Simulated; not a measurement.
Values are calculated unless marked as measured or tabulated.
Exchange energies: the exact (Fock) value of the Kohn-Sham orbitals and density-functional approximations, in hartree. Species: Pb4+ [Xe] 4f14 5d10; Cu+ [Ar] 3d10; No+ [Rn] 5f14 7s1. Code: a radial shooting solver on a logarithmic mesh with Libxc functionals. Model: non-relativistic Kohn-Sham, exchange-only B88, spin-polarised, spherical densities, point nucleus. Every spin shell is full or empty, so the densities are truly spherical. Functionals are evaluated on that one density, not self-consistently.

| functional | Pb4+ | Cu+ | No+ |
|---|---|---|---|
| exact | -358.147 | -65.4151 | -511.572 |
| LDA | -344.56 | -61.690 | -494.40 |
| PBE | -356.81 | -65.408 | -510.10 |
| revPBE | -357.13 | -65.559 | -510.45 |
| RPBE | -357.25 | -65.615 | -510.59 |
| OPTX | -364.98 | -66.112 | -522.94 |
| WC | -355.83 | -64.974 | -508.93 |
| G96 | -359.72 | -65.873 | -514.22 |
| APBE | -358.89 | -66.008 | -512.79 |
| SCAN | -358.27 | -65.759 | -511.69 |
| MVS | -358.40 | -65.594 | -511.85 |

Time and hardware: 3 timed runs behind this needed 0.19 to 0.38 s of wall time each, on one thread (processor not recorded).
